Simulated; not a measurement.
The mean radii <r> (bohr) of the occupied orbitals of an atom or ion are listed with their occupations. Method: Dirac Kohn-Sham, PBEsol, spin-unpolarised, spherical densities, finite nucleus; Fermi nuclear charge, rms radius of each element as measured or else 0.836 A^(1/3) + 0.57 fm; computed with a radial shooting solver on a logarithmic mesh with Libxc functionals.

| orbital | occ. | <r> |
|---|---|---|
| 1s1/2 | 2 | 0.01241 |
| 2s1/2 | 2 | 0.05118 |
| 2p1/2 | 2 | 0.04101 |
| 2p3/2 | 4 | 0.05209 |
| 3s1/2 | 2 | 0.1336 |
| 3p1/2 | 2 | 0.1250 |
| 3p3/2 | 4 | 0.1448 |
| 3d3/2 | 4 | 0.1244 |
| 3d5/2 | 6 | 0.1301 |
| 4s1/2 | 2 | 0.2883 |
| 4p1/2 | 2 | 0.2853 |
| 4p3/2 | 4 | 0.3232 |
| 4d3/2 | 4 | 0.3171 |
| 4d5/2 | 6 | 0.3281 |
| 4f5/2 | 6 | 0.3109 |
| 4f7/2 | 8 | 0.3161 |
| 5s1/2 | 2 | 0.5793 |
| 5p1/2 | 2 | 0.5944 |
| 5p3/2 | 4 | 0.6633 |
| 5d3/2 | 4 | 0.7055 |
| 5d5/2 | 6 | 0.7250 |

Name the element and its charge. Open shells, if any, are shared by 2j + 1.

Answer. Z = 98, californium, charge +20: Cf20+ in [Xe] 4f14 5d10. The 1s radius gives Z: for a bare nucleus <r> = (2 gamma + 1)/(2Z) with gamma = sqrt(1 - (Z/c)^2), 0.01223 bohr for Z = 98, and screening makes it slightly larger (0.01241 here). The occupations add up to 78, and the charge is Z minus that.

The run behind this took 0.14 s of wall time on one thread (processor not recorded).
